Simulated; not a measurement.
`[NH2][AlH][CH2]Br` + NH₃ → `[NH2][AlH][NH2]` + `CBr`  (ligand exchange at the Al–C bond)

Program: an electronic-structure code. Geometries: PBE0-D4/def2-TZVP. ΔE: electronic, gas phase. CCSD(T)/CBS adds triple-zeta CCSD(T) − MP2 to the extrapolated MP2 energy (def2 sets, frozen cores). This one scheme is used for every species. For Br outer-core shells are correlated without core-valence functions, which leaves a few kJ/mol of doubt a bond. Scalar relativity is left out up to krypton. One conformer a species, not always the lowest. Close contacts that the SMILES don't draw, and that count in the energies: Br···Al 2.84 Å in `[NH2][AlH][CH2]Br`.

```tsv
species	HF/def2-TZVPP energy (Eh)
`[NH2][AlH][CH2]Br`	-2909.65129
NH₃	-56.22104
`[NH2][AlH][NH2]`	-353.86302
`CBr`	-2612.04647
```

(1) Work out ΔE.

Largest T1 diagnostic among the species: 0.010.

Answers

(1) ΔE = (-353.86302) + (-2612.04647) − (-2909.65129) − (-56.22104) = -0.03716 Eh = -1.01 eV. CCSD(T)/CBS gives -0.85 eV.

Leaving LDA and LC-ωPBE aside and taking each functional with its dispersion term where it has one, the values, not all of them listed here, spread over 0.17 eV, from CAM-B3LYP-D4 to revPBE-D4. From BLYP to BHLYP (50 % exact exchange), in def2-TZVPP and without D4, ΔE moves by −0.06 eV. In def2-TZVPP, CCSD(T) changes the Hartree–Fock value by +0.17 eV (the triples alone add +0.04 eV) and MP2 changes it by +0.14 eV.

Wall times of runs on species here (4 to 9 atoms): revPBE-D4/def2-TZVPP single point (4 runs), 0.56 to 1.3 s each; PBE0-D4/def2-TZVP vibrational analysis (4 runs), 7.5 to 77 s each. They ran on 2 to 4 threads of AMD EPYC 7R13 or Intel Xeon Platinum 8259CL (where recorded). Some hosts were shared, so the times are rough. The program was a development build.
